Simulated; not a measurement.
PBE against PBE0 for [C4H9O2Si]+. Each level is taken at its own relaxed geometries (where no basis is named, def2-SVP; DFT functionals carry a dispersion term only where D3 is named).

The structure compared is the lowest at PBE0 among those that both levels reach and that pass the checks made (modes over 15 cm⁻¹, clear bonding, no singlet with degenerate open orbitals and, where defined, T1 under 0.022 for singlets or 0.03 for open shells and <S²> within 0.1 of the pure value). Its geometry at PBE0:

```xyz
16

C     -2.7786    -0.7076     0.1342
C     -1.5203    -1.1731     0.2318
Si    -0.1161    -0.0670     0.0134
O      1.4074    -0.4864     0.1013
C      2.2469    -1.6182     0.3295
O     -0.4304     1.4540    -0.2924
C      0.3085     2.6565    -0.5311
H     -3.0033     0.3428    -0.0776
H     -3.6352    -1.3775     0.2665
H     -1.3280    -2.2306     0.4449
H      1.6550    -2.5262     0.5101
H      2.8771    -1.4022     1.2015
H      2.8805    -1.7541    -0.5560
H      1.3897     2.4679    -0.4961
H      0.0217     3.0372    -1.5195
H      0.0253     3.3846     0.2394
```
Charge +1, spin multiplicity 1.

| quantity | PBE | r2SCAN | PBE0 | PBE − PBE0 |
|---|---|---|---|---|
| triplet above singlet (kcal/mol) | 58.5 | 52.8 | 57.1 | +1.4 |
| mean C–C bond of the singlet (Å) | 1.355 | 1.350 | 1.345 | +0.010 |
| mean C–H bond of the singlet (Å) | 1.105 | 1.097 | 1.097 | +0.008 |
| mean C–Si bond of the singlet (Å) | 1.815 | 1.802 | 1.801 | +0.014 |
| mean O–C bond of the singlet (Å) | 1.445 | 1.442 | 1.429 | +0.015 |
| mean O–Si bond of the singlet (Å) | 1.603 | 1.588 | 1.583 | +0.021 |
| highest mode of the singlet (cm⁻¹) | 3180 | 3250 | 3273 | -93 |
| harmonic zero-point energy of the singlet (kcal/mol) | 78.46 | 80.71 | 81.27 | -2.81 |

Energy differences are electronic, without zero-point terms. Open shells are unrestricted. Singlets are unrestricted at PBE, r2SCAN, PBE0. Only some starts were tried; other isomers or loose complexes may lie lower. Modes are matched by rank, not by symmetry. The multiplicity alone is fixed; the levels may sit in different spatial states. 

PBE0 is itself an approximate functional, so these are differences between two approximations. Differences are taken before rounding.
Like structures have the same bonds, angles within 12° and torsions within 30°; open shells and d-metal species must also agree within 0.045 Å and 12 % in the top mode, and such a diatomic may not be both longer by over 0.015 Å and stiffer by over 3 % at one level, to screen out the grossest mismatches of electronic state.
Bonds are judged by distance (1.2 times the sum of covalent radii, 1.32 for bridging hydrogen, 1.5 where pieces are held stiffly; atoms across a flat four-ring of two O, N, S or halogen bridges, and doubly bridged s-block atoms, are not joined).
